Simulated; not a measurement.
Reaction (ligand exchange at a B–S bond): `CBSCF` + `NC[SiH3]` → `CBNC[SiH3]` + `FCS`

Calculated with an electronic-structure code (gas phase, PBE0-D4/def2-TZVP geometries, no zero-point term in ΔE). CBS: MP2 limit from def2 TZ/QZ plus the TZ coupled-cluster correction, frozen cores. Functionals use def2-TZVPP. Each species was taken in one conformer, which may not be the lowest.

(1) Is it downhill or uphill in electronic energy at CCSD(T)/CBS, and by how much? (Best estimate.)

(2) What do these levels give: r2SCAN-D4, ωB97X-V, B2PLYP, PBE, MP2/def2-TZVPP, SCS-MP2/def2-TZVPP, CCSD/def2-TZVPP, HF/def2-QZVPP, MP2/def2-QZVPP, SCS-MP2/def2-QZVPP, HF/CBS(def2), CCSD/CBS(def2)? (An estimate is asked.)

Largest T1 diagnostic among the species: 0.013.

## Answers

(1) The calculation gave: Downhill: ΔE = -51.3 kJ/mol.

(2) Computed: r2SCAN-D4 -49.5, ωB97X-V -51.7, B2PLYP -53.9, PBE -49.4, MP2/def2-TZVPP -51.0, SCS-MP2/def2-TZVPP -53.1, CCSD/def2-TZVPP -54.3, HF/def2-QZVPP -54.7, MP2/def2-QZVPP -50.1, SCS-MP2/def2-QZVPP -52.2, HF/CBS(def2) -54.8, CCSD/CBS(def2) -52.5 kJ/mol.

Wall-clock times of runs on species here (6 to 15 atoms): PBE0-D4/def2-TZVPP single point (4 runs), 1.4 to 2.8 s each; CCSD(T)/def2-TZVPP single point (4 runs), 14 s to 3.5 min each. They ran on 2 to 4 threads of various Arm Neoverse and Intel Xeon processors. The hosts were shared, so the times are rough. The program was a development build.
